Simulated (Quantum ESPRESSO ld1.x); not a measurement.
ld1.x (Quantum ESPRESSO 7.5) input

```
 &input
    zed=88.0,
    iswitch=1,
    rel=2,
    dft='PW91',
    config='[Hg] 6p5 7s0 5f0 6d0 7p0',
    rel_dist='energy',
    verbosity='high',
    lsmall=.true.,
    prefix='ld1',
    max_out_wfc=37,
    file_charge='ld1.rho',
 /
```

Command: `OMP_NUM_THREADS=1 ld1.x < ld1.in > ld1.out`

Output (excerpt):

```
     Program LD1 v.7.5 starts

     --------------------------- All-electron run ----------------------------

     dirac relativistic calculation

     atomic number is 88.00
     dft =PW91   lsd =0 sic =0 latt =0  beta=0.20 tr2=1.0E-14
     Exchange-correlation= PW91
                           (   1   4   2   2   0   0   0)
     mesh =2137 r(mesh) = 100.55081 a.u. xmin = -8.00 dx = 0.00800
     1 Ry =  13.60569312 eV, c = 137.03599908

     n l j   nl                  e(Ry)          e(Ha)          e(eV)
     Spin orbit split results
     1 0 0.5 1S 1( 2.00)   -7647.927359998   -3823.963679999-104055.3526871
     2 0 0.5 2S 1( 2.00)   -1405.474583604    -702.737291802 -19122.4558767
     2 1 0.5 2P 1( 2.00)   -1353.080902963    -676.540451481 -18409.6035363
     2 1 1.5 2P 1( 4.00)   -1126.893894879    -563.446947440 -15332.1725159
     3 0 0.5 3S 1( 2.00)    -349.892970451    -174.946485225  -4760.5363818
     3 1 0.5 3P 1( 2.00)    -326.174669283    -163.087334642  -4437.8324548
     3 1 1.5 3P 1( 4.00)    -274.685553496    -137.342776748  -3737.2873462
     4 0 0.5 4S 1( 2.00)     -87.167522150     -43.583761075  -1185.9745567
     4 1 0.5 4P 1( 2.00)     -76.645307678     -38.322653839  -1042.8125356
     4 1 1.5 4P 1( 4.00)     -63.535403751     -31.767701876   -864.4432059
     3 2 1.5 3D 1( 4.00)    -236.621345195    -118.310672598  -3219.3974091
     3 2 2.5 3D 1( 6.00)    -225.950294031    -112.975147015  -3074.2103616
     5 0 0.5 5S 1( 2.00)     -19.525776335      -9.762888167   -265.6617208
     5 1 0.5 5P 1( 2.00)     -15.616064797      -7.808032398   -212.4673854
     5 1 1.5 5P 1( 4.00)     -12.736139701      -6.368069851   -173.2840083
     4 2 1.5 4D 1( 4.00)     -46.630659146     -23.315329573   -634.4424385
     4 2 2.5 4D 1( 6.00)     -44.196960922     -22.098480461   -601.3302873
     6 0 0.5 6S 1( 2.00)      -4.265282009      -2.132641005    -58.0321181
     5 2 1.5 5D 1( 4.00)      -7.074120388      -3.537060194    -96.2483111
     5 2 2.5 5D 1( 6.00)      -6.664427024      -3.332213512    -90.6741489
     4 3 2.5 4F 1( 6.00)     -22.069491853     -11.034745927   -300.2707335
     4 3 3.5 4F 1( 8.00)     -21.464376684     -10.732188342   -292.0377222
     6 1 0.5 6P 1( 2.00)      -3.196791052      -1.598395526    -43.4945580
     6 1 1.5 6P 1( 3.00)      -2.738363872      -1.369181936    -37.2573385
     7 0 0.5 7S 1( 0.00)      -1.457174666      -0.728587333    -19.8258713
     5 3 2.5 5F 1( 0.00)      -1.361868364      -0.680934182    -18.5291630
     5 3 3.5 5F 1( 0.00)      -1.333875580      -0.666937790    -18.1483018
     6 2 1.5 6D 1( 0.00)      -1.501230705      -0.750615353    -20.4252843
     6 2 2.5 6D 1( 0.00)      -1.458010774      -0.729005387    -19.8372472
     7 1 0.5 7P 1( 0.00)      -1.165222620      -0.582611310    -15.8536614
     7 1 1.5 7P 1( 0.00)      -1.059806436      -0.529903218    -14.4194011
     Averaged results
     1 0     1S 1( 2.00)   -7647.927359998   -3823.963679999-104055.3526871
     2 0     2S 1( 2.00)   -1405.474583604    -702.737291802 -19122.4558767
     2 1     2P 1( 6.00)   -1202.289564240    -601.144782120 -16357.9828560
     3 0     3S 1( 2.00)    -349.892970451    -174.946485225  -4760.5363818
     3 1     3P 1( 6.00)    -291.848592092    -145.924296046  -3970.8023824
     4 0     4S 1( 2.00)     -87.167522150     -43.583761075  -1185.9745567
     4 1     4P 1( 6.00)     -67.905371727     -33.952685863   -923.8996491
     3 2     3D 1(10.00)    -230.218714496    -115.109357248  -3132.2851806
     5 0     5S 1( 2.00)     -19.525776335      -9.762888167   -265.6617208
     5 1     5P 1( 6.00)     -13.696114733      -6.848057367   -186.3451340
     4 2     4D 1(10.00)     -45.170440212     -22.585220106   -614.5751477
     6 0     6S 1( 2.00)      -4.265282009      -2.132641005    -58.0321181
     5 2     5D 1(10.00)      -6.828304370      -3.414152185    -92.9038138
     4 3     4F 1(14.00)     -21.723711756     -10.861855878   -295.5661556
     6 1     6P 1( 5.00)      -2.891172932      -1.445586466    -39.3364117
     7 0     7S 1( 0.00)      -1.457174666      -0.728587333    -19.8258713
     5 3     5F 1( 0.00)      -1.345872488      -0.672936244    -18.3115280
     6 2     6D 1( 0.00)      -1.475298747      -0.737649373    -20.0724620
     7 1     7P 1( 0.00)      -1.094945164      -0.547472582    -14.8974879

     final scf error:  5.6E-15 reached in  35 iterations

     Etot =  -50101.315522 Ry,  -25050.657761 Ha, -681663.124049 eV

     Ekin =   60103.770010 Ry,   30051.885005 Ha,  817753.450285 eV
     Encl = -128069.011453 Ry,  -64034.505726 Ha,-1742467.668392 eV
     Eh   =   18750.258797 Ry,    9375.129398 Ha,  255110.267165 eV
     Exc  =    -886.332875 Ry,    -443.166438 Ha,  -12059.173106 eV

     normalization and overlap integrals

     s(1S/1S) =  1.000000  <r> =   0.0145  <r2> =    0.0003  r(max) =   0.0088
     LC norm =  0.88489509 + SC norm =  0.11510491 =  1.00000000
     s(2S/2S) =  1.000000  <r> =   0.0604  <r2> =    0.0044  r(max) =   0.0515
     LC norm =  0.97311634 + SC norm =  0.02688366 =  1.00000000
     s(2P/2P) =  1.000000  <r> =   0.0492  <r2> =    0.0031  r(max) =   0.0380
     LC norm =  0.97301638 + SC norm =  0.02698362 =  1.00000000
     s(2P/2P) =  1.000000  <r> =   0.0589  <r2> =    0.0042  r(max) =   0.0457
     LC norm =  0.97680482 + SC norm =  0.02319518 =  1.00000000
     s(3S/3S) =  1.000000  <r> =   0.1571  <r2> =    0.0284  r(max) =   0.1458
     LC norm =  0.99084133 + SC norm =  0.00915867 =  1.00000000
     s(3P/3P) =  1.000000  <r> =   0.1480  <r2> =    0.0256  r(max) =   0.1357
     LC norm =  0.99089486 + SC norm =  0.00910514 =  1.00000000
     s(3P/3P) =  1.000000  <r> =   0.1655  <r2> =    0.0318  r(max) =   0.1530
     LC norm =  0.99200419 + SC norm =  0.00799581 =  1.00000000
     s(4S/4S) =  1.000000  <r> =   0.3436  <r2> =    0.1334  r(max) =   0.3271
     LC norm =  0.99674266 + SC norm =  0.00325734 =  1.00000000
     s(4P/4P) =  1.000000  <r> =   0.3429  <r2> =    0.1340  r(max) =   0.3220
     LC norm =  0.99684371 + SC norm =  0.00315629 =  1.00000000
     s(4P/4P) =  1.000000  <r> =   0.3786  <r2> =    0.1628  r(max) =   0.3572
     LC norm =  0.99727145 + SC norm =  0.00272855 =  1.00000000
     s(3D/3D) =  1.000000  <r> =   0.1431  <r2> =    0.0240  r(max) =   0.1184
     LC norm =  0.99211350 + SC norm =  0.00788650 =  1.00000000
     s(3D/3D) =  1.000000  <r> =   0.1484  <r2> =    0.0257  r(max) =   0.1223
     LC norm =  0.99239861 + SC norm =  0.00760139 =  1.00000000
     s(5S/5S) =  1.000000  <r> =   0.7319  <r2> =    0.5992  r(max) =   0.6884
     LC norm =  0.99901487 + SC norm =  0.00098513 =  1.00000000
     s(5P/5P) =  1.000000  <r> =   0.7677  <r2> =    0.6623  r(max) =   0.7165
     LC norm =  0.99910599 + SC norm =  0.00089401 =  1.00000000
     s(5P/5P) =  1.000000  <r> =   0.8489  <r2> =    0.8094  r(max) =   0.7887
     LC norm =  0.99924624 + SC norm =  0.00075376 =  1.00000000
     s(4D/4D) =  1.000000  <r> =   0.3779  <r2> =    0.1647  r(max) =   0.3460
     LC norm =  0.99747793 + SC norm =  0.00252207 =  1.00000000
     s(4D/4D) =  1.000000  <r> =   0.3888  <r2> =    0.1741  r(max) =   0.3544
     LC norm =  0.99758417 + SC norm =  0.00241583 =  1.00000000
     s(6S/6S) =  1.000000  <r> =   1.6491  <r2> =    3.0327  r(max) =   1.5078
     LC norm =  0.99977413 + SC norm =  0.00022587 =  1.00000000
     s(5D/5D) =  1.000000  <r> =   0.9771  <r2> =    1.0872  r(max) =   0.8682
     LC norm =  0.99943141 + SC norm =  0.00056859 =  1.00000000
     s(5D/5D) =  1.000000  <r> =   1.0078  <r2> =    1.1566  r(max) =   0.8893
     LC norm =  0.99946189 + SC norm =  0.00053811 =  1.00000000
     s(4F/4F) =  1.000000  <r> =   0.3850  <r2> =    0.1748  r(max) =   0.3069
     LC norm =  0.99793082 + SC norm =  0.00206918 =  1.00000000
     s(4F/4F) =  1.000000  <r> =   0.3906  <r2> =    0.1799  r(max) =   0.3093
     LC norm =  0.99797412 + SC norm =  0.00202588 =  1.00000000
     s(6P/6P) =  1.000000  <r> =   1.8501  <r2> =    3.8321  r(max) =   1.6731
     LC norm =  0.99982143 + SC norm =  0.00017857 =  1.00000000
     s(6P/6P) =  1.000000  <r> =   2.0597  <r2> =    4.7447  r(max) =   1.8564
     LC norm =  0.99985459 + SC norm =  0.00014541 =  1.00000000
     s(7S/7S) =  1.000000  <r> =   3.5872  <r2> =   14.2232  r(max) =   3.4098
     LC norm =  0.99994401 + SC norm =  0.00005599 =  1.00000000
     s(5F/5F) =  1.000000  <r> =   1.8922  <r2> =    4.3881  r(max) =   1.3481
     LC norm =  0.99983097 + SC norm =  0.00016903 =  1.00000000
     s(5F/5F) =  1.000000  <r> =   1.9356  <r2> =    4.5886  r(max) =   1.3808
     LC norm =  0.99983852 + SC norm =  0.00016148 =  1.00000000
     s(6D/6D) =  1.000000  <r> =   2.8155  <r2> =    8.9244  r(max) =   2.4563
     LC norm =  0.99992193 + SC norm =  0.00007807 =  1.00000000
     s(6D/6D) =  1.000000  <r> =   2.8934  <r2> =    9.4150  r(max) =   2.5160
     LC norm =  0.99992559 + SC norm =  0.00007441 =  1.00000000
     s(7P/7P) =  1.000000  <r> =   4.0499  <r2> =   18.1614  r(max) =   3.9066
     LC norm =  0.99995407 + SC norm =  0.00004593 =  1.00000000
     s(7P/7P) =  1.000000  <r> =   4.3525  <r2> =   21.0156  r(max) =   4.1982
     LC norm =  0.99995829 + SC norm =  0.00004171 =  1.00000000

     LC charge = 84.33314148 + SC charge =  0.66685852 = 85.00000000

     ------------------------ End of All-electron run ------------------------
```

Run on one thread of a shared host, so times are rough (Intel(R) Xeon(R) Processor @ 2.60GHz): 0.88 s of CPU time, 0.92 s wall, 35 iterations on 2137 mesh points.
